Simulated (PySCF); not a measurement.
Compound: C5H6N2O2.
Numbering: `[CH3:1][c:2]1[cH:3][nH:4][c:5]([C:6](=[O:7])[OH:8])[n:9]1` (hydrogens: H10, H11, H12 on C1; H13 on C3; H14 on N4; H15 on O8)

Geometry (GFN2-xTB, Å), atoms numbered from 1 in this order:
```xyz
15
C5H6N2O2 angstrom
C     -2.431    0.904   -0.319
C     -1.147    0.169   -0.172
C     -0.918   -1.190   -0.246
N      0.411   -1.359   -0.045
C      0.945   -0.119    0.141
C      2.376    0.033    0.382
O      3.132   -0.914    0.426
O      2.773    1.292    0.550
N      0.017    0.810    0.067
H     -3.246    0.211   -0.505
H     -2.361    1.610   -1.144
H     -2.638    1.471    0.586
H     -1.585   -2.009   -0.420
H      0.937   -2.219   -0.030
H      3.731    1.318    0.706
```

Level of theory: PBE0/pcSseg-1 in PySCF (dipole) on a GFN2-xTB geometry, gas phase.

Take the most abundant isotopes and a rigid rotor. The values belong to one conformer with, in the numbering `[CH3:1][c:2]1[cH:3][nH:4][c:5]([C:6](=[O:7])[OH:8])[n:9]1`, N4–C5–C6–O7 0°, C5–C6–O8–H 180°.

(1) Give the principal moments of inertia and the rotational constants in GHz.

(2) What kind of rotor is it?

(3) What does the inertial defect say?

(4) Give the other two planar moments, Paa and Pbb, and the rms extents of the mass along the axes.

(5) Which lines would a microwave search look for?

## Answers

(1) Ia = 119.93, Ib = 459.07, Ic = 575.88 u·Å²; 505379 MHz·u·Å²/I gives 4214, 1101 and 877.6 MHz, that is A = 4.2141, B = 1.1009, C = 0.8776 GHz.

(2) An asymmetric top; Ray's κ = -0.866.

(3) Not planar: Δ = Ic − Ia − Ib = -3.11 u·Å². For a rigid frame Δ = −2 Σ m c², so Σ m c² = 1.56 u·Å² lies off the ab plane, practically all of it from hydrogen. The atom farthest from that plane is 0.88 Å away.

(4) Paa = Σ m a² = (Ib + Ic − Ia)/2 = 457.51 and Pbb = Σ m b² = (Ia + Ic − Ib)/2 = 118.37 u·Å². With the mass M = 126.04 u, the rms extents √(P/M) along a, b and c are 1.91, 0.97, 0.11 Å.

(5) The dipole components are |μa| = 1.25 D, |μb| = 1.88 D, |μc| = 0.00 D; the mirror of this Cs structure is the ab plane, so μc vanishes by symmetry and there are no c-type lines. The squared components, which scale the intensities, stand as 0.44 : 1.00 (a : b). Some lines, for components of 0.1 D or more:

| type | branch | J(Ka,Kc) | MHz | lower level (cm⁻¹) |
| --- | --- | --- | --- | --- |
| a | Q | 3(1,2) ← 3(1,3) | 1339 | 0.481 |
| b | Q | 1(1,0) ← 1(0,1) | 3337 | 0.066 |
| b | Q | 2(1,1) ← 2(0,2) | 3571 | 0.198 |
| a | R | 2(0,2) ← 1(0,1) | 3945 | 0.066 |
| a | R | 2(1,1) ← 1(1,0) | 4180 | 0.177 |
| b | Q | 4(1,3) ← 4(0,4) | 4481 | 0.654 |
| b | R | 4(0,4) ← 3(1,3) | 5194 | 0.481 |
| a | R | 3(1,3) ← 2(1,2) | 5593 | 0.294 |
| a | R | 3(0,3) ← 2(0,2) | 5889 | 0.198 |
| a | R | 3(1,2) ← 2(1,1) | 6263 | 0.317 |
| a | R | 4(1,4) ← 3(1,3) | 7445 | 0.481 |
| a | R | 4(3,2) ← 3(3,1) | 7936 | 1.364 |
| a | R | 4(2,2) ← 3(2,1) | 8019 | 0.828 |
| b | Q | 2(2,0) ← 2(1,1) | 9351 | 0.317 |
| b | Q | 3(2,2) ← 3(1,3) | 10352 | 0.481 |
| b | Q | 4(2,3) ← 4(1,4) | 10811 | 0.729 |
| b | Q | 4(3,2) ← 4(2,3) | 16163 | 1.090 |
| b | R | 4(2,3) ← 3(1,2) | 16917 | 0.526 |
| b | R | 4(2,2) ← 3(1,3) | 18428 | 0.481 |
| b | R | 3(3,0) ← 2(2,1) | 22067 | 0.628 |
| b | Q | 4(4,1) ← 4(3,2) | 22554 | 1.629 |

Stationary, but not proved a minimum. Constants of a rigid frame at the computed geometry: no zero-point averaging, no centrifugal distortion. A rigid rotor knows nothing of internal rotation, which can split or shift real lines. Quadrupole hyperfine structure (14N) is left out.

Hardware: an Arm Neoverse V2 with one thread, no GPU, on a shared host. Cost: 23 s. This is the PBE0/pcSseg-1 job that gave the dipole, with the shieldings it also computed.
